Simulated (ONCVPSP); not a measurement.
LDA (Perdew-Zunger) ONCV dataset for Se (Z = 34), scalar-relativistic all-electron reference.

| Item | Value |
| --- | --- |
| Element | Se |
| Generator | ONCVPSP 4.0.1 |
| Type | optimised norm-conserving Vanderbilt (ONCV) |
| Functional | LDA (Perdew-Zunger) |
| Relativity | scalar-relativistic |
| Frozen core | [Ar] 3d10 |
| Valence charge | 6 |
| Reference configuration | 4s2 4p4 |
| Partial waves | 4s: rc 1.40 bohr, ncon 4, nbas 6, qcut 4.6 1/bohr, 2 projectors, debl 2.2 Ha; 4p: rc 1.90 bohr, ncon 4, nbas 7, qcut 3.9 1/bohr, 2 projectors, debl 1 Ha; d scattering state at 0.07 Ha: rc 2.00 bohr, ncon 4, nbas 7, qcut 4.9 1/bohr, 2 projectors, debl 1.4 Ha |
| Local potential | polynomial inside 1.30 bohr (lpopt 4, dvloc0 6 Ha) |
| Core correction | none |

Problem. Does the generator finish with these settings?

Solution. No. ONCVPSP 4.0.1 stopped with "test_data: must have ncon+3 <= nbas <= ncon+5, l= 0": the input breaks a rule of the program on the basis size: nbas must lie between ncon + 3 and ncon + 5.

Run time: the ONCVPSP run behind this lasted 0.01 s of wall time on one thread (processor not recorded).
